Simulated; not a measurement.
Cm LXX, 27 electrons, occupied as [Ar] 3d9. Calculated with a radial shooting solver on a logarithmic mesh with Libxc functionals: non-relativistic Kohn-Sham, TPSS, spin-polarised, spherical densities, point nucleus; open shells are filled with parallel spins first (spin-orbit coupling, left out, can overturn this in heavy ions); meta-GGA in the generalised Kohn-Sham scheme; relativity is left out, which matters for an element this heavy.

Normalised radial functions P(r) = r R(r), r in bohr:

r,3p up
0.000647,0.0037
0.0008095,0.0057
0.001005,0.0087
0.001247,0.0132
0.00156,0.0204
0.001936,0.0308
0.002403,0.0464
0.002982,0.0695
0.003731,0.1050
0.00463,0.1548
0.005747,0.2257
0.00719,0.3292
0.008923,0.4654
0.01107,0.6439
0.01385,0.8759
0.0172,1.1364
0.02134,1.4072
0.02649,1.6364
0.03314,1.7417
0.04113,1.6053
0.05104,1.1335
0.06386,0.2521
0.07925,-0.8741
0.09836,-1.9998
0.1231,-2.7698
0.1527,-2.8374
0.1895,-2.2609
0.2352,-1.3796
0.2943,-0.5977
0.3653,-0.1836
0.4533,-0.0360

3p up: eigenvalue -8863.5 eV, 1 radial node at r = 0.0672 bohr, <r> = 0.149 bohr, 90 % of the charge inside 0.221 bohr.

Cost: the calculation behind this needed 0.08 s of wall time on one thread (processor not recorded).
